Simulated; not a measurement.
W, 74 electrons, occupied as [Xe] 4f14 5d4 6s2 (the NIST ground configuration). Calculated with a radial shooting solver on a logarithmic mesh with Libxc functionals: scalar-relativistic Kohn-Sham, PBE, spin-polarised, spherical densities, finite nucleus; open shells are filled with parallel spins first (spin-orbit coupling, left out, can overturn this in heavy ions); Fermi nuclear charge, rms radius 5.3658 fm.

Unscreened Slater integrals over Kohn-Sham orbitals (hartree). They are taken over the spin-up orbitals.

| integral | value |
|---|---|
| F0(5d,5d) | 0.44925 |
| F2(5d,5d) | 0.22483 |
| F4(5d,5d) | 0.14561 |
| F0(5d,6s) | 0.33703 |
| G2(5d,6s) | 0.10081 |
| F0(5d,4f) | 0.59641 |
| F2(5d,4f) | 0.12685 |
| F4(5d,4f) | 0.058146 |
| G1(5d,4f) | 0.048561 |
| G3(5d,4f) | 0.041494 |
| G5(5d,4f) | 0.032120 |
| F0(5d,5p) | 0.53971 |
| F2(5d,5p) | 0.24840 |
| G1(5d,5p) | 0.28679 |
| G3(5d,5p) | 0.17543 |
| F0(6s,6s) | 0.29095 |
| F0(6s,4f) | 0.38421 |
| G3(6s,4f) | 0.010665 |
| F0(6s,5p) | 0.36522 |
| G1(6s,5p) | 0.026708 |
| F0(4f,4f) | 1.5153 |
| F2(4f,4f) | 0.73024 |
| F4(4f,4f) | 0.46025 |
| F6(4f,4f) | 0.33173 |
| F0(4f,5p) | 0.87936 |
| F2(4f,5p) | 0.27980 |
| G2(4f,5p) | 0.12487 |
| G4(4f,5p) | 0.10015 |
| F0(5p,5p) | 0.71799 |
| F2(5p,5p) | 0.38625 |

Derived for the open shells (J is the average intra-shell exchange parameter used in DFT+U). 5d: Racah B = F2/49 - 5 F4/441 = 0.002937 hartree, C = 35 F4/441 = 0.01156 hartree, C/B = 3.93, F4/F2 = 0.648, J = (F2 + F4)/14 = 0.02646 hartree.

Time and hardware: the calculation behind this took 0.2 s (wall time) on one thread (processor not recorded).
